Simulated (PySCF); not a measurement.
From one molecule to another.

First species: C6H11FSSi.
Z-matrix (Å and degrees, GFN2-xTB geometry), rows numbered from 1:
```
F 
C   1  1.3783
C   2  1.5058  1  110.37
C   3  1.5147  2  119.05  1   151.41
C   4  1.4780  3   59.46  2  -108.27
C   5  1.4794  3  138.61  4   131.54
C   5  1.4759  3  136.23  4  -130.32
S   7  1.8061  5  120.20  6  -107.08
Si  8  2.1410  7  100.00  5   -90.13
H   2  1.0958  1  106.34  3  -121.56
H   2  1.0955  1  106.44  3   120.95
H   3  1.0840  2  113.77  1   -62.89
H   4  1.0801  3  118.06  5  -108.40
H   4  1.0806  3  118.09  5   108.29
H   6  1.0807  5  119.39  7  -106.87
H   6  1.0803  5  117.86  7   106.83
H   7  1.0823  5  119.05  6   107.56
H   9  1.4579  8  107.26  7   -45.55
H   9  1.4622  8  109.57  7    73.60
H   9  1.4497  8  103.71  7  -166.51
```

Second species: C₄H₁₁F₂NSi.
Cartesian coordinates in Å at the GFN2-xTB level; atoms count from 1:
```
atom  x, y, z in Å
F1    -2.5704    1.8926    0.4946
C2    -1.8514    1.0090   -0.2444
F3    -2.6257    0.7086   -1.3191
C4    -1.5381   -0.2308    0.5734
C5    -0.7970   -1.2968   -0.2332
C6     0.6137   -0.8560   -0.6454
N7     1.3774   -0.4044    0.4904
Si8    2.4630    0.9262    0.4795
H9    -0.9601    1.5371   -0.6119
H10   -2.4828   -0.6351    0.9425
H11   -0.9296    0.0824    1.4227
H12   -0.7223   -2.1957    0.3823
H13   -1.3676   -1.5472   -1.1288
H14    0.5549   -0.0345   -1.3607
H15    1.1071   -1.6964   -1.1550
H16    1.5294   -1.1483    1.1545
H17    2.7484    1.1614    1.8916
H18    1.7280    2.0247   -0.1520
H19    3.7131    0.7126   -0.2660
```

Levels: PBE0/pcSseg-1 for dipole moment, HOMO energy, LUMO energy and HOMO–LUMO gap; GFN2-xTB for rotational constant A and rotational constant C. Geometries: GFN2-xTB. All species are isolated and taken at one optimised geometry, non-relativistic unless stated; the electronic structure was computed with PySCF and density fitting.

The conformers computed, where there is a choice (atom-mapped SMILES and torsion angles):
- `[F:1][CH2:2][C@@H:3]1[CH2:4][C@@:5]12[CH2:6][C@@H:7]2[S:8][SiH3:9]`: F1–C2–C3–C4 151°, C6–C7–S8–Si9 -159°
- `[F:1][CH:2]([F:3])[CH2:4][CH2:5][CH2:6][NH:7][SiH3:8]`: F1–C2–C4–C5 177°, C2–C4–C5–C6 67°, C4–C5–C6–N7 53°, C5–C6–N7–Si8 -141°

(1) Which has the higher HOMO–LUMO gap?

(2) Which of the two has the higher rotational constant C, and by how much?

(3) Which of the two has the higher dipole moment, and by how much?

(4) Which has the higher LUMO energy?

(5) Which has the higher rotational constant A?

(6) Which of the two has the higher HOMO energy, and by how much?

## Answers

(1) The second: 7.40 eV against 7.02 eV, a difference of 0.38 eV.

(2) The second: 0.699 GHz against 0.639 GHz, a difference of 0.060 GHz.

(3) The second: 2.93 D against 1.74 D, a difference of 1.19 D.

(4) The second: 0.40 eV against 0.22 eV, a difference of 0.18 eV.

(5) The second: 2.540 GHz against 1.520 GHz, a difference of 1.020 GHz.

(6) The first: -6.80 eV against -7.00 eV, a difference of 0.20 eV.

On the first: The dipole equals about 5.8 × 10⁻³⁰ C·m (1 D = 3.33564 × 10⁻³⁰ C·m).

On the second: A dipole of 2.93 D is allowed in C1, and pure rotational transitions are dipole-allowed. The dipole matches unit charges of opposite sign 0.61 Å apart (1 e·Å = 4.8032 D).

Timing: of two timed runs behind this (PBE0/pcSseg-1 NMR shielding; inputs of 19 to 20 atoms), the shorter took 83 s of wall time and the longer 1.8 min, on one thread of Arm Neoverse N1 or Intel Xeon at 2.5 GHz. The hosts were shared with other jobs, which can slow a run.
